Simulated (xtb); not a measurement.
Pd, charge +2, singlet (GFN-xTB shapes and energies of metal compounds can be far from the true ones) (a state made from the parent by changing its charge); xtb with GFN1-xTB.

The xtb input:
```
$ xtb mol.xyz --gfn 1 --chrg 2 --uhf 0 --json

# file mol.xyz
1

Pd     0.00000000     0.00000000     0.00000000
```

Task: Predict the main parts of the log of this xtb run.

Result: 
```
   ID    Z sym.   atoms
    1   46 Pd     1

           -------------------------------------------------
          |                Calculation Setup                |
           -------------------------------------------------

           -------------------------------------------------
          |                 G F N 1 - x T B                 |
           -------------------------------------------------

          ...................................................
          :                      SETUP                      :
          :.................................................:
          :  # basis functions                  10          :
          :  # atomic orbitals                   9          :
          :  # shells                            3          :
          :  # electrons                         8          :
          :  # halogen bonds                     0          :
          :  max. iterations                   250          :
          :  Hamiltonian                  GFN1-xTB          :
          :  restarted?                      false          :
          :  GBSA solvation                  false          :
          :  PC potential                    false          :
          :  electronic temp.          300.0000000     K    :
          :  accuracy                    1.0000000          :
          :  -> integral cutoff          0.2500000E+02      :
          :  -> integral neglect         0.1000000E-07      :
          :  -> SCF convergence          0.1000000E-05 Eh   :
          :  -> wf. convergence          0.2000000E-04 e    :
          :  Broyden damping             0.4000000          :
          :  net charge                          2          :
          :  unpaired electrons                  0          :
          ...................................................

 iter      E             dE          RMSdq      gap      omega  full diag
   1     -2.8553535 -0.285535E+01  0.226E+01    0.00       0.0  T
   2     -2.8553535  0.000000E+00  0.181E+01    0.00       0.0  T
   3     -2.8553535  0.000000E+00  0.139E+01    0.00       0.0  T
   4     -2.8553535  0.000000E+00  0.112E+01    0.00       0.0  T
   5     -2.8553535  0.000000E+00  0.892E+00    0.00       0.0  T
   6     -2.8553535  0.000000E+00  0.714E+00    0.00       0.0  T
   7     -2.8553535  0.000000E+00  0.571E+00    0.00       0.0  T
   8     -2.8553535  0.000000E+00  0.457E+00    0.00       0.0  T
   9     -2.8553535  0.000000E+00  0.365E+00    0.00       0.0  T
  10     -2.8553535  0.000000E+00  0.292E+00    0.00       0.0  T
  11     -2.8553535  0.000000E+00  0.234E+00    0.00       0.0  T
  12     -2.8553535  0.000000E+00  0.187E+00    0.00       0.0  T
  13     -2.8553535  0.000000E+00  0.150E+00    0.00       0.0  T
  14     -2.8553535  0.000000E+00  0.120E+00    0.00       0.0  T
  15     -2.8553535  0.000000E+00  0.958E-01    0.00       0.0  T
  16     -2.8553535  0.000000E+00  0.766E-01    0.00       0.0  T
  17     -2.8553535  0.000000E+00  0.613E-01    0.00       0.0  T
  18     -2.8553535  0.000000E+00  0.490E-01    0.00       0.0  T
  19     -2.8553535  0.000000E+00  0.392E-01    0.00       0.0  T
  20     -2.8553535  0.000000E+00  0.314E-01    0.00       0.0  T
  21     -2.8553535  0.000000E+00  0.251E-01    0.00       0.0  T
  22     -2.8553535  0.000000E+00  0.201E-01    0.00       0.0  T
  23     -2.8553535  0.000000E+00  0.161E-01    0.00       0.0  T
  24     -2.8553535  0.000000E+00  0.129E-01    0.00       0.0  T
  25     -2.8553535  0.000000E+00  0.103E-01    0.00       0.0  T
  26     -2.8553535  0.000000E+00  0.823E-02    0.00       0.0  T
  27     -2.8553535  0.000000E+00  0.658E-02    0.00       0.0  T
  28     -2.8553535  0.000000E+00  0.527E-02    0.00       0.0  T
  29     -2.8553535  0.000000E+00  0.421E-02    0.00       0.0  T
  30     -2.8553535  0.000000E+00  0.337E-02    0.00       0.0  T
  31     -2.8553535  0.000000E+00  0.270E-02    0.00       0.0  T
[...]
  43     -2.8553535  0.000000E+00  0.185E-03    0.00       0.0  T
  44     -2.8553535  0.000000E+00  0.148E-03    0.00       0.0  T
  45     -2.8553535  0.000000E+00  0.119E-03    0.00       0.0  T
  46     -2.8553535  0.000000E+00  0.949E-04    0.00       0.0  T
  47     -2.8553535  0.000000E+00  0.759E-04    0.00       0.0  T
  48     -2.8553535  0.000000E+00  0.607E-04    0.00       0.0  T
  49     -2.8553535  0.000000E+00  0.486E-04    0.00       0.0  T
  50     -2.8553535  0.000000E+00  0.389E-04    0.00       0.0  T
  51     -2.8553535  0.000000E+00  0.311E-04    0.00       0.0  T
  52     -2.8553535  0.000000E+00  0.249E-04    0.00       0.0  T
  53     -2.8553535  0.000000E+00  0.199E-04    0.00       0.0  T
  54     -2.8553535  0.000000E+00  0.159E-04    0.00       0.0  T

   *** convergence criteria satisfied after 54 iterations ***

         :::::::::::::::::::::::::::::::::::::::::::::::::::::
         ::                     SUMMARY                     ::
         :::::::::::::::::::::::::::::::::::::::::::::::::::::
         :: total energy              -2.855353507673 Eh    ::
         :: gradient norm              0.000000000000 Eh/a0 ::
         :: HOMO-LUMO gap              0.000000000000 eV    ::
         ::.................................................::
         :: SCC energy                -2.855353507673 Eh    ::
         :: -> electrostatic           0.694865333609 Eh    ::
         :: repulsion energy           0.000000000000 Eh    ::
         :: dispersion energy          0.000000000000 Eh    ::
         :: halogen bond corr.         0.000000000000 Eh    ::
         :: add. restraining           0.000000000000 Eh    ::
         :: total charge               2.000000000329 e     ::
         :::::::::::::::::::::::::::::::::::::::::::::::::::::

           -------------------------------------------------
          |                Property Printout                |
           -------------------------------------------------

    * Orbital Energies and Occupations

         #    Occupation            Energy/Eh            Energy/eV
      -------------------------------------------------------------
         1        1.6000           -1.2823937             -34.8957
         2        1.6000           -1.2823937             -34.8957
         3        1.6000           -1.2823937             -34.8957
         4        1.6000           -1.2823937             -34.8957 (HOMO)
         5        1.6000           -1.2823937             -34.8957 (LUMO)
         6                         -0.9718936             -26.4466
         7                         -0.7759430             -21.1145
         8                         -0.7759430             -21.1145
         9                         -0.7759430             -21.1145
      -------------------------------------------------------------
                  HL-Gap            0.0000000 Eh            0.0000 eV
             Fermi-level           -1.2810766 Eh          -34.8599 eV

  Mulliken/CM5 charges         n(s)   n(p)   n(d)
     1Pd    2.00000  2.00000   0.000  0.000  8.000

Wiberg/Mayer (AO) data.
largest (>0.10) Wiberg bond orders for each atom

 ---------------------------------------------------------------------------
     #   Z sym  total        # sym  WBO       # sym  WBO       # sym  WBO
 ---------------------------------------------------------------------------
     1  46 Pd   0.000
 ---------------------------------------------------------------------------

 dipole moment from electron density (au)
     X       Y       Z
   0.0000   0.0000   0.0000  total (Debye):    0.000

           -------------------------------------------------
          | TOTAL ENERGY               -2.855353507673 Eh   |
          | GRADIENT NORM               0.000000000000 Eh/α |
          | HOMO-LUMO GAP               0.000000000000 eV   |
           -------------------------------------------------

normal termination of xtb
```
